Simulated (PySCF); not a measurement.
Al(H)(Cl)(OH) (AlClH2O), SMILES [OH][AlH][Cl]. Heavy atoms are numbered as in [AlH:1]([Cl:3])[OH:4]. Hydrogens are named by the atom that carries them.

Coordinates come from a B3LYP-D3(BJ)/def2-TZVP optimisation. Other conformers were not sampled.

These are B3LYP/def2-TZVPD run with PySCF values and carry that method's errors.

Mulliken values depend strongly on the basis, most of all with diffuse functions as here. ESP charges are fitted to the potential on shells at 1.4 to 2.0 van der Waals radii. Atomic charges (e), one atom of each kind:

```json
[
 {"atom": "Al1 (AlH)", "ESP fit": "0.85", "IAO": "1.05", "meta-Löwdin": "___", "Mulliken": "0.44"},
 {"atom": "H on Al1", "ESP fit": "-0.21", "IAO": "-0.21", "meta-Löwdin": "-0.15", "Mulliken": "-0.06"},
 {"atom": "Cl3", "ESP fit": "-0.32", "IAO": "-0.37", "meta-Löwdin": "-0.35", "Mulliken": "-0.26"},
 {"atom": "O4 (OH)", "ESP fit": "-0.69", "IAO": "-0.83", "meta-Löwdin": "___", "Mulliken": "-0.44"},
 {"atom": "H on O4", "ESP fit": "0.37", "IAO": "0.37", "meta-Löwdin": "___", "Mulliken": "0.31"}
]
```

Problem. Fill in the missing entries. (The exact figures need the calculation; the answer reports its results.)

Solution. 
- Al1 (AlH), meta-Löwdin: 0.92
- O4 (OH), meta-Löwdin: -0.78
- H on O4, meta-Löwdin: 0.35
